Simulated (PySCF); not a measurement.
# Lr⁶²⁺: ionisation energy

Lr⁶²⁺ [Kr] 4d5 (6S) → Lr⁶³⁺ [Kr] 4d4 (5D), as a difference of total energies. Computed with PySCF 2.14 in an even-tempered Gaussian basis (18 s from 9.8 bohr⁻², ratio 2.5; 14 p from 13 bohr⁻², ratio 2.5; 8 d from 13 bohr⁻², ratio 2.5; 4 f from 56 bohr⁻², ratio 2.7; 3 g from 84 bohr⁻², ratio 2.7), with the spin-free X2C one-electron Hamiltonian (Gaussian nucleus). Correlated levels: outer shells: [Ar] 3d10 frozen; virtual orbitals above 40 to 60 times the deepest correlated orbital energy dropped. The calculations carry no spin-orbit coupling.

```tsv
method	ionisation energy (eV)
UHF	4224.8
PBE0	4224.6
r2SCAN	4225.5
MP2 (outer shells)	4224.6
SCS-MP2 (outer shells)	4224.4
```

Question: Estimate what PBE gives.

Answer: 4223.8 eV, closest to SCS-MP2 (outer shells) among the rows shown.

Question: Estimate what LDA gives.

Answer: 4223.7 eV, closest to SCS-MP2 (outer shells) among the rows shown.

Spin-orbit coupling is strong in these open shells (close to jj coupling). The scalar numbers leave it out and a first-order estimate fails, so it can dominate the gap to the real levels.

Breit and QED terms and the two-electron picture change are absent.

For comparison: 4165 ± 15 eV (theoretical estimate listed by NIST; NIST Atomic Spectra Database, ionization energies).
